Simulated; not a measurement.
Reactions of `CCCI`.

Calculated with an electronic-structure code (gas phase, PBE0-D4/def2-TZVP geometries, no zero-point term in ΔE). CBS: MP2 limit from def2 TZ/QZ plus the TZ coupled-cluster correction, frozen cores. This one scheme is used for every species. DFT in def2-TZVPP. def2 core potentials past Kr. For I outer-core shells are correlated without core-valence functions, which leaves a few kJ/mol of doubt a bond. One conformer a species, not always the lowest.

```json
{"reaction": "`CCCI` + `O=CO` → `CCOC=O` + `CI`", "PBE-D4 (kJ/mol)": "35", "r2SCAN-D4 (kJ/mol)": "32", "CCSD(T)/CBS(def2) (kJ/mol)": "38"}
{"reaction": "`CCCI` + HCl → `ClCCI` + CH₄", "PBE-D4 (kJ/mol)": "8", "r2SCAN-D4 (kJ/mol)": "8", "CCSD(T)/CBS(def2) (kJ/mol)": "13"}
{"reaction": "`CCCI` + `CB(O)F` → `CCOB(C)F` + `CI`", "PBE-D4 (kJ/mol)": "45", "r2SCAN-D4 (kJ/mol)": "43", "CCSD(T)/CBS(def2) (kJ/mol)": "49"}
{"reaction": "`CCCI` + `C=[C](N)[AlH2]` → `C/C=[C](\\N)[AlH2]` + `CCI`", "PBE-D4 (kJ/mol)": "-11", "r2SCAN-D4 (kJ/mol)": "-11", "CCSD(T)/CBS(def2) (kJ/mol)": "-7"}
{"reaction": "`CCCI` + ethanol → `CCCOCC` + HI", "PBE-D4 (kJ/mol)": "33", "r2SCAN-D4 (kJ/mol)": "29", "CCSD(T)/CBS(def2) (kJ/mol)": "38"}
{"reaction": "`CCCI` + HCl → `ClCI` + ethane", "PBE-D4 (kJ/mol)": "37", "r2SCAN-D4 (kJ/mol)": "42", "CCSD(T)/CBS(def2) (kJ/mol)": "48"}
{"reaction": "`CCCI` + `CCC(C)C` → `CCCC(C)(C)CC` + HI", "PBE-D4 (kJ/mol)": "5", "r2SCAN-D4 (kJ/mol)": "1", "CCSD(T)/CBS(def2) (kJ/mol)": "1"}
{"reaction": "`CCCI` + `O[SiH](O)[SiH3]` → `CO[SiH](O)[SiH3]` + `CCI`", "PBE-D4 (kJ/mol)": "52", "r2SCAN-D4 (kJ/mol)": "53", "CCSD(T)/CBS(def2) (kJ/mol)": "58"}
```

Largest T1 diagnostic: 0.016, for `O=CO`.

Wall-clock times of runs on species here (2 to 26 atoms): PBE0-D4/def2-TZVPP single point (21 runs), 0.2 to 21 s each on 2 to 6 threads, plus one NVIDIA H100 GPU for 4 of the runs; PBE0-D4/def2-TZVP vibrational analysis (14 runs), 1.5 s to 4.1 min each on 2 to 4 threads, plus one NVIDIA H100 GPU for one of the runs. They ran on various AMD EPYC and Arm Neoverse processors (where recorded). Some hosts and some GPUs were shared with other jobs. The program was a development build.
